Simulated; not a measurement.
Tc, configuration [Ar] 3d10 4s2 4p4 4d5 5s2 5p2 (not the ground configuration). Method: scalar-relativistic Kohn-Sham, r2SCAN, spin-unpolarised, spherical densities, finite nucleus; meta-GGA in the generalised Kohn-Sham scheme; Fermi nuclear charge, rms radius 4.4112 fm; computed with a radial shooting solver on a logarithmic mesh with Libxc functionals.

Local quantities along the radius. ELF = 1/(1 + alpha^2) is the electron localisation function; alpha = (tau - tau_W)/tau_unif compares the Pauli kinetic energy density with that of the uniform gas; -r V(r) is the screened charge that the Kohn-Sham potential presents (atomic units); 4 pi r^2 rho is in e/bohr. tau is taken from the large components.

r (bohr)    ELF    alpha  -r V(r)  4 pi r^2 rho
0.001163  1.000  0.02171    42.82         1.188
0.001564  1.000  0.02163    42.74         2.013
0.002086  1.000  0.02213    42.63         3.326
0.002805  0.999  0.02341    42.49         5.485
0.003771  0.999  0.02576    42.30         8.854
0.00503   0.999  0.02962    42.05         13.73
0.006762  0.999  0.03632    41.71         20.75
0.009092  0.998  0.04812    41.26         29.82
0.01222   0.995  0.07046    40.66         40.05
0.0163    0.987   0.1153    39.92         49.05
0.02192   0.953   0.2217    38.95         54.21
0.02947   0.806   0.4901    37.72         53.09
0.03931   0.474    1.053    36.09         48.09
0.05285   0.306    1.505    34.27         46.62
0.07105   0.485    1.031    32.09         55.14
0.09476   0.732   0.6047    29.63         66.32
0.1274    0.736   0.5992    26.68         64.17
0.1713    0.410    1.200    23.28         48.52
0.2303    0.329    1.429    19.79         43.48
0.3072    0.673   0.6974    16.65         51.61
0.413     0.770   0.5473    13.31         44.78
0.5552    0.446    1.114    10.24         22.71
0.7405    0.198    2.011    7.967         12.16
0.9956    0.614   0.7935    6.032         11.68
1.339     0.546   0.9123    4.244         8.250
1.785     0.243    1.766    2.803         4.138
2.4       0.309    1.495    1.987         2.405
3.227     0.608   0.8024    1.383         1.512
4.339     0.561   0.8850   0.9637        0.6572
5.787     0.218    1.894   0.3436        0.1734
7.78      0.023    6.478   0.2472       0.02333
10.46     0.001    32.54   0.1094      0.001460

On this mesh the ELF has minima near r = 0.053, 0.20, 0.74, 2.1 bohr, which separate the shells, and maxima near 0.11 (0.77), 0.41 (0.77), 1.1 (0.65), 3.7 (0.63).

Time and hardware: the calculation behind this took 0.15 s of wall time on one thread of Intel Xeon Platinum 8259CL. The host was shared with other jobs.
